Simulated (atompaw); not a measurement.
## oxygen (O): PAW (atompaw) pseudisation with PBE, non-relativistic reference atom.

* Element: O (Z = 8)
* Generator: atompaw 4.2.0.5
* Type: PAW
* Functional: PBE
* Relativity: non-relativistic
* Frozen core: [He]
* Valence charge: 6
* Reference configuration: 2s2 2p4
* Partial waves: 2s (bound): rc 1.25 bohr; 2s channel at -1.45 Ry: rc 1.25 bohr; 2p (bound): rc 1.25 bohr; 2p channel at 2.5 Ry: rc 1.25 bohr
* Local potential: troulliermartins scheme with l = 2 at 1 Ry, radius 1.10 bohr
* Core correction: smooth core density matched at 0.75 bohr
* Augmentation charge: sinc compensation charge, radius 1.20 bohr; PAW radius 1.25 bohr; waves and projectors: custom rrkj vanderbiltortho

All-electron outer shells of the reference configuration (PBE, non-relativistic, ld1.x):

```csv
shell,level (eV),outermost node (bohr),outermost maximum (bohr)
2s,-23.91,0.28,0.87
2p,-9.04,–,0.82
```

Does the generator finish with these settings?

Yes, a potential is produced.

Estimate the cutoffs (Ry, on a coarse ladder) from which the occupation-weighted sum of valence levels, in a spherical-Bessel basis at the reference potential, stays within 10 and 1 mRy of its value at 400 Ry.

45 Ry and 70 Ry.

What does a ghost test show?

No extra level below or beside the all-electron valence levels (s, p, d, f tested).

Is the overlap operator S = 1 + Σ q|β⟩⟨β| positive definite (Bessel basis up to 400 Ry)?

Yes: its lowest eigenvalue is 0.60 (s channel).

Which valence shell sets the plane-wave cutoff?

2p: its level needs 50 Ry to come within 1 mRy, against 30 Ry for 2s.

The atompaw run behind this took 0.25 s (wall time) on one thread (processor not recorded).
